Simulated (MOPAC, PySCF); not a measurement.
C₃H₄O, SMILES `C#COC`, neutral singlet in the gas phase. 

Cartesian coordinates (Å):
```xyz
8

C      2.0672    -0.3194    -0.4197
C      0.8906    -0.5174    -0.5438
O     -0.3741    -0.7588    -0.6920
C     -1.2574     0.2611    -0.1752
H      3.1102    -0.1581    -0.3171
H     -2.2652    -0.0906    -0.3763
H     -1.0718     1.2053    -0.6879
H     -1.0995     0.3779     0.8973
```
Charge 0, multiplicity 1.

All levels are single points at this geometry (B3LYP-D3(BJ)/def2-TZVP); Pople sets use spherical d functions. Orbital energies aren't observables, and empty levels follow the basis.

```tsv
level	HOMO (eV)	LUMO (eV)	gap (eV)	dipole (D)	vertical IE, Delta-SCF (eV)
ωB97X-D3(BJ)/def2-TZVP in PySCF	-9.46	3.07	12.53	2.04	9.58
B3LYP/3-21G in PySCF	-6.38	1.95	8.34	2.25	–
PBE/6-31G* in PySCF	-5.29	0.89	6.19	2.01	9.09
HF/6-31G* in PySCF	-9.75	6.20	15.94	2.18	8.41
AM1 in MOPAC	-9.99	1.33	11.32	1.77	–
PM6 in MOPAC	-9.76	0.77	10.53	2.29	–
```
